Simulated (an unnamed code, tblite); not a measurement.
Removing an electron: ZrCp*H3 (C₁₀H₁₈Zr). Charge 0, multiplicity 1. Geometry: r2SCAN-D4/def2-SVP. The unnamed code, gas phase; energy differences of separate SCF runs; the oxidised species was run as a doublet alone.

Cartesian coordinates in Å:
```
Zr -1.451 -0.244 -1.126
C 1.315 -2.370 -0.419
C 0.667 -1.051 -0.129
C 0.957 0.190 -0.780
C 1.833 0.335 -1.986
C 0.252 1.230 -0.102
C 0.326 2.700 -0.376
C -0.484 0.631 0.976
C -1.295 1.385 1.985
C -0.227 -0.774 0.955
C -0.796 -1.808 1.875
H 2.250 -2.473 0.162
H 1.571 -2.474 -1.483
H 0.663 -3.213 -0.154
H 1.754 1.339 -2.427
H 1.571 -0.397 -2.769
H 2.892 0.160 -1.727
H -0.648 3.193 -0.238
H 1.038 3.187 0.314
H 0.654 2.907 -1.404
H -1.871 2.200 1.522
H -0.637 1.843 2.745
H -2.010 0.733 2.503
H -1.608 -1.399 2.493
H -0.019 -2.202 2.553
H -1.201 -2.670 1.319
H -1.368 1.160 -2.370
H -2.966 -0.190 -0.018
H -1.162 -1.927 -1.896
```

In the def2 sets Zr takes a core potential; there is no spin–orbit coupling. The xTB rows come from tblite. Correlated methods freeze 10 core orbitals; core or outer-core shells of Zr are correlated, in sets that lack core-valence functions. Single mean-field runs in def2-TZVP are fitted with def2-universal-jkfit.

```tsv
level	−HOMO (eV)	vertical IE (eV)	−LUMO (eV)	HOMO–LUMO gap (eV)	remarks
GFN1-xTB	10.66	13.00	8.59	2.06	–
GFN2-xTB	9.40	11.83	7.18	2.22	–
PBE0-D4/def2-TZVP	6.72	8.23	1.28	5.44	–
PBE-QIDH/def2-TZVP	–	8.45	–	–	test for broken spin undecided (singlet)
```

Relaxing the oxidised species (r2SCAN-D4/def2-SVP) changes its energy by -0.25 eV at PBE0-D4/def2-TZVP, so the adiabatic ionisation energy to this nearest minimum is 7.98 eV.  Run but left out: PBE-D4/def2-TZVP (charge +1 doublet: an occupied level 0.01 eV above an empty one).  Raw xTB energy differences between charge states are shifted by several eV; the methods need an empirical correction for them.

Time and hardware: timed runs behind this (inputs of 29 atoms), on AMD EPYC 7R13. Among them: PBE0-D4/def2-TZVP single point in the unnamed code (3 runs), 4 to 16 s each on one NVIDIA H100 GPU, with 2 threads. Each time covers all that its run computed. The hosts and some GPUs were shared with other jobs. The unnamed code was a development build.
